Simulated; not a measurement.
The aim was a calculation of C$_{3}$H$_{9}$O$_{4}$Si, charge -1, singlet, geometry from GFN2-xTB (a state made from the parent by changing its charge) (a gas-phase anion, which may not be bound at this level) with B3LYP/STO-3G.

Input for the program:
Input:
```yaml
crystal:
  periodic: [true, true, true]
  atoms:
    - {symbol: C, position_ang: [-0.28071699, 2.27170060, 0.27449872]}
    - {symbol: O, position_ang: [-0.09760462, 1.29720754, -0.68989778]}
    - {symbol: Si, position_ang: [0.05791588, -0.33604541, -0.25867133]}
    - {symbol: O, position_ang: [0.25046970, -1.21306027, -1.50309401]}
    - {symbol: O, position_ang: [-1.24524834, -0.63426799, 0.75526877]}
    - {symbol: C, position_ang: [-2.44777024, -0.79704826, 0.10866932]}
    - {symbol: O, position_ang: [1.23254140, -0.35197576, 0.93919993]}
    - {symbol: C, position_ang: [2.52287744, -0.23933130, 0.47770883]}
    - {symbol: H, position_ang: [-0.36587870, 3.24610308, -0.22545273]}
    - {symbol: H, position_ang: [-1.19256683, 2.09516575, 0.86064947]}
    - {symbol: H, position_ang: [0.56230897, 2.30876910, 0.97763746]}
    - {symbol: H, position_ang: [-2.76528905, 0.13096642, -0.38754502]}
    - {symbol: H, position_ang: [-2.37671790, -1.56670478, -0.66713248]}
    - {symbol: H, position_ang: [-3.21346606, -1.08705624, 0.83898582]}
    - {symbol: H, position_ang: [3.21836406, -0.36828278, 1.31641569]}
    - {symbol: H, position_ang: [2.70036910, 0.74363719, 0.01873827]}
    - {symbol: H, position_ang: [2.73444798, -0.99311638, -0.28797457]}
basis:
  gaussian:
    orbitals: STO-3G
hamiltonian:
  xc: b3lyp
total_charge: -1
```

It wrote (shortened):

```
Error: YAML parse error: error: line 2 column 3: crystal: missing field `lattice` (a structure is typed as `lattice` and `atoms`, a molecule's as `atoms` in Å alone, or read from a run's directory, `checkpoint`)
 --> <input>:2:3
  |
1 | crystal:
2 |   periodic: [true, true, true]
  |   ^ crystal: missing field `lattice` (a structure is typed as `lattice` and `atoms`, a molecule's as `atoms` in Å alone, or read from a run's directory, `checkpoint`)
3 |   atoms:
4 |     - {symbol: C, position_ang: [-0.28071699, 2.27170060, 0.2744987…
  |
```

Q: What went wrong, and how is it mended?

A: periodic was left true beside a Gaussian basis. The program stops before any SCF cycle: `Error: YAML parse error: error: line 2 column 3: crystal: missing field 'lattice' (a structure is typed as 'lattice' and 'atoms', a molecule's as 'atoms' in Å alone, or read from a run's directory, 'checkpoint')`. Mend: periodic: [false, false, false].
```diff
 crystal:
-  periodic: [true, true, true]
+  periodic: [false, false, false]
   atoms:
```
The mended run converges to -701.04677 Eh.
